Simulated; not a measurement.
Isolated molecules relaxed with PBE0-D4/def2-TZVP; ΔE leaves out vibrations. CCSD(T)/CBS adds triple-zeta CCSD(T) − MP2 to the extrapolated MP2 energy (def2 sets, frozen cores). This one scheme is used for every species. DFT in def2-TZVPP. B3LYP here is the variant with VWN-RPA as its local correlation; programs differ in this. Each species was taken in one conformer, which may not be the lowest.

Consider the formal exchange of groups at the Si–Si bond: `NC1=N[SiH]1[SiH3]` + CH₄ → `C[SiH]1N=C1N` + SiH₄.

`NC1=N[SiH]1[SiH3]`:

Z-matrix (Å, degrees):
```
Si
Si 1 2.327
C 1 1.786 2 121.4
N 1 1.781 2 119.6 3 49.5
H 1 1.487 2 116.1 3 -159.2
H 2 1.489 1 110.2 3 105.1
H 2 1.486 1 109.0 3 -14.9
H 2 1.488 1 110.9 3 -135.2
N 3 1.335 1 159.4 2 -78.5
H 9 1.008 3 119.7 1 -176.8
H 9 1.001 3 120.7 1 -5.0
```

CH₄:

Cartesian coordinates in Å:
```
C 0.000 0.000 0.000
H -0.884 -0.634 0.061
H 0.895 -0.616 0.076
H -0.014 0.723 0.815
H 0.003 0.528 -0.953
```

`C[SiH]1N=C1N`:

Cartesian coordinates in Å:
```
C 1.586 -0.756 0.966
Si -0.145 -0.092 0.856
N -0.470 1.501 0.180
C -0.870 0.568 -0.625
N -1.424 0.651 -1.841
H 1.589 -1.849 0.969
H 2.184 -0.405 0.124
H 2.059 -0.419 1.893
H -1.011 -0.590 1.952
H -1.802 -0.166 -2.280
H -1.695 1.556 -2.193
```

SiH₄:

Cartesian coordinates in Å:
```
Si 0.000 0.000 0.000
H 0.773 0.594 -1.119
H -1.292 0.716 0.143
H 0.777 0.125 1.259
H -0.258 -1.435 -0.283
```

```csv
level,ΔE (kcal/mol),difference from CCSD(T)/CBS
PBE-D4,4.5,3.4
r2SCAN-D4,2.6,1.5
B2PLYP,0.9,-0.2
PBE,4.3,3.2
B3LYP,1.5,0.4
HF/def2-TZVPP,-2.1,-3.2
MP2/def2-TZVPP,0.0,-1.1
SCS-MP2/def2-TZVPP,-0.4,-1.5
CCSD/def2-TZVPP,0.2,-0.9
CCSD(T)/def2-TZVPP,1.0,-0.1
HF/def2-QZVPP,-2.2,-3.3
MP2/def2-QZVPP,0.1,-1.0
SCS-MP2/def2-QZVPP,-0.3,-1.4
HF/CBS(def2),-2.3,-3.4
MP2/CBS(def2),0.2,-0.9
CCSD/CBS(def2),0.4,-0.7
CCSD(T)/CBS,1.1,0
```

Largest T1 diagnostic among the species: 0.016.

From PBE to PBE0 (25 % exact exchange), in def2-TZVPP and without D4, ΔE moves by −1.4 kcal/mol. In def2-TZVPP, CCSD(T) changes the Hartree–Fock value by +3.0 kcal/mol (the triples alone add +0.7 kcal/mol) and MP2 changes it by +2.1 kcal/mol.

CCSD(T)/CBS has its own doubt, a few kJ/mol and more with outer-core shells, so smaller differences from it don't rank the levels.

Wall-clock times of runs on species here (5 to 11 atoms): PBE0-D4/def2-TZVPP single point (4 runs), 0.25 to 3.7 s each on 2 to 4 threads; PBE-D4/def2-TZVPP single point (4 runs), 0.3 to 3.1 s each on 2 to 4 threads; CCSD(T)/def2-QZVPP single point (2 runs), 4.8 to 12 s each on 2 threads; PBE0-D4/def2-TZVP vibrational analysis (3 runs), 1.7 s to 3.1 min each on 2 to 4 threads; MP2/def2-QZVPP single point (2 runs), 20 to 27 s each on 4 threads; CCSD(T)/def2-TZVPP single point (4 runs), 0.55 s to 2.9 min each on 2 to 4 threads. The processor was Arm Neoverse V1 (where recorded). Some hosts were shared with other jobs. The program was a development build.
